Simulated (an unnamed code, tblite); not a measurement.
Forces on [TcO(CH3)4]- (C4H12OTc⁻) at its PBE-D4/def2-SVPD geometry. Total charge -1; singlet.

In the def2 sets Tc takes a core potential; there is no spin–orbit coupling. The xTB rows come from tblite. At r2SCAN-D4/def2-TZVPD the highest occupied level of the charge -1 singlet lies above zero (up to 0.69 eV). By energy differences its removal costs 1.78 eV (vertical, to the charge 0 doublet, at r2SCAN-D4/def2-TZVPD), and other spins of that charge weren't run; a positive level beside a positive removal energy at the same level points to self-interaction error.

GFN2-xTB (tblite), largest force 1.23 eV/Å:

```xyz
18
positions Å, forces eV/Å
Tc    0.111   -0.386   -0.659    0.177   -0.612   -1.047
O     0.354   -1.225   -2.093   -0.124    0.431    0.736
C    -1.953   -0.113   -0.181   -0.335    0.131   -0.010
H    -2.500    0.242   -1.083   -0.010   -0.320    0.577
H    -2.046    0.696    0.578   -0.175   -0.384   -0.248
H    -2.463   -1.015    0.227    0.015    0.605   -0.316
C    -0.016    1.729   -0.932    0.101    0.340   -0.059
H     0.141    2.231    0.049   -0.149   -0.004   -0.466
H    -0.986    2.092   -1.342    0.670    0.048    0.121
H     0.812    2.070   -1.593   -0.610    0.092    0.234
C     1.932    0.183    0.302    0.305   -0.026    0.190
H     2.450    1.057   -0.155   -0.023   -0.575    0.368
H     2.628   -0.685    0.325   -0.086    0.654   -0.006
H     1.718    0.439    1.363    0.284    0.006   -0.399
C    -0.005   -1.659    1.052   -0.132   -0.235    0.238
H     0.974   -2.049    1.414   -0.678   -0.018   -0.069
H    -0.683   -2.513    0.835    0.513    0.242    0.338
H    -0.471   -1.097    1.892    0.260   -0.374   -0.180
```

r2SCAN-D4/def2-TZVPD (unnamed code), largest force 0.55 eV/Å:

```
Tc 0.050 -0.171 -0.293
O -0.080 0.277 0.473
C -0.309 0.094 0.079
H 0.203 -0.137 0.352
H 0.035 -0.315 -0.302
H 0.198 0.345 -0.161
C 0.018 0.332 -0.005
H -0.057 -0.196 -0.387
H 0.374 -0.143 0.154
H -0.322 -0.123 0.255
C 0.263 0.064 0.193
H -0.199 -0.338 0.172
H -0.262 0.340 -0.005
H 0.086 -0.105 -0.416
C -0.064 -0.174 0.276
H -0.375 0.148 -0.144
H 0.263 0.326 0.092
H 0.180 -0.224 -0.331
```

PBE0-D4/def2-TZVPD (unnamed code), largest force 1.35 eV/Å:

```
Tc 0.158 -0.546 -0.933
O -0.195 0.676 1.155
C -0.269 0.106 0.095
H 0.227 -0.157 0.379
H 0.040 -0.335 -0.315
H 0.238 0.380 -0.191
C 0.018 0.302 0.029
H -0.064 -0.210 -0.406
H 0.421 -0.179 0.167
H -0.354 -0.143 0.272
C 0.219 0.067 0.200
H -0.235 -0.388 0.178
H -0.288 0.369 -0.016
H 0.088 -0.107 -0.440
C -0.068 -0.130 0.266
H -0.418 0.171 -0.181
H 0.292 0.355 0.091
H 0.193 -0.232 -0.349
```

Wall-clock times with 18 atoms in the input: r2SCAN-D4/def2-TZVPD single point in the unnamed code, 7.5 s on 4 threads; PBE0-D4/def2-TZVPD single point in the unnamed code, 10 s on 4 threads. They ran on Intel Xeon Platinum 8488C. Each time covers all that its run computed. The hosts were shared, so the times are rough. The unnamed code was a development build.
